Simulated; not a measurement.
Reactions of C₂H₆F₂Si₂, SMILES `F[SiH]1C[SiH](F)C1`.

Computed with an electronic-structure code on PBE0-D4/def2-TZVP structures; ΔE is electronic, products minus reactants. CCSD(T)/CBS is the MP2 limit (def2-TZVPP, def2-QZVPP) plus CCSD(T) − MP2 in def2-TZVPP, frozen cores. This one scheme is used for every species, atoms too. Double bonds are as drawn, so ΔE can hold a change between cis and trans. Functionals use def2-TZVPP. B3LYP here is the variant with VWN-RPA as its local correlation; programs differ in this. Open shells (•) are unrestricted, without spin–orbit coupling. Spin–orbit coupling would lower the free atoms: a little for C, F, Si. Each species was taken in one conformer, which may not be the lowest.

```json
{"reaction": "`F[Si@H]1C[Si@H](F)C1` → `C=C[SiH](F)[SiH2]F`", "B3LYP-D4 (kcal/mol)": "30.7", "ωB97X-V (kcal/mol)": "36.3", "PBE0-D4 (kcal/mol)": "37.5", "PBE-D4 (kcal/mol)": "34.6", "CCSD(T)/CBS(def2) (kcal/mol)": "34.9"}
{"reaction": "`F[Si@H]1C[Si@H](F)C1` → `C=C[SiH2][SiH](F)F`", "B3LYP-D4 (kcal/mol)": "25.5", "ωB97X-V (kcal/mol)": "31.2", "PBE0-D4 (kcal/mol)": "31.9", "PBE-D4 (kcal/mol)": "28.9", "CCSD(T)/CBS(def2) (kcal/mol)": "29.3"}
{"reaction": "`F[Si@H]1C[Si@H](F)C1` → `FC1(F)C[SiH]1[SiH3]`", "B3LYP-D4 (kcal/mol)": "132.4", "ωB97X-V (kcal/mol)": "133.0", "PBE0-D4 (kcal/mol)": "130.5", "PBE-D4 (kcal/mol)": "124.3", "CCSD(T)/CBS(def2) (kcal/mol)": "139.3"}
{"reaction": "`F[Si@H]1C[Si@H](F)C1` → `F[SiH2]/C=C\\[SiH2]F`", "B3LYP-D4 (kcal/mol)": "27.5", "ωB97X-V (kcal/mol)": "33.1", "PBE0-D4 (kcal/mol)": "35.8", "PBE-D4 (kcal/mol)": "33.6", "CCSD(T)/CBS(def2) (kcal/mol)": "30.9"}
{"reaction": "`F[Si@H]1C[Si@H](F)C1` → 2 C• + 2 F• + 6 H• + 2 Si•", "B3LYP-D4 (kcal/mol)": "1123.4", "ωB97X-V (kcal/mol)": "1135.1", "PBE0-D4 (kcal/mol)": "1127.0", "PBE-D4 (kcal/mol)": "1141.0", "CCSD(T)/CBS(def2) (kcal/mol)": "1132.5"}
{"reaction": "`F[Si@H]1C[Si@H](F)C1` → `F[SiH](F)/C=C\\[SiH3]`", "B3LYP-D4 (kcal/mol)": "22.9", "ωB97X-V (kcal/mol)": "28.6", "PBE0-D4 (kcal/mol)": "30.7", "PBE-D4 (kcal/mol)": "28.6", "CCSD(T)/CBS(def2) (kcal/mol)": "26.1"}
{"reaction": "`F[Si@H]1C[Si@H](F)C1` → `C=C[Si](F)(F)[SiH3]`", "B3LYP-D4 (kcal/mol)": "22.1", "ωB97X-V (kcal/mol)": "27.6", "PBE0-D4 (kcal/mol)": "28.5", "PBE-D4 (kcal/mol)": "25.6", "CCSD(T)/CBS(def2) (kcal/mol)": "26.1"}
```

Largest T1 diagnostic: 0.014, for `FC1(F)C[SiH]1[SiH3]`.

Wall-clock times of runs on species here (12 atoms): PBE-D4/def2-TZVPP single point (7 runs), 2 to 4.1 s each; B3LYP-D4/def2-TZVPP single point (7 runs), 2.2 to 3.6 s each; PBE0-D4/def2-TZVPP single point (7 runs), 1.6 to 3.1 s each; MP2/def2-QZVPP single point (7 runs), 3.5 to 10 s each; CCSD(T)/def2-TZVPP single point (7 runs), 3.4 to 9.5 s each; PBE0-D4/def2-TZVP relaxation (7 runs), 14 to 27 s each. They ran on one NVIDIA H100 GPU, with 2 threads of AMD EPYC 7R13. The hosts and some GPUs were shared, and the program was a development build.
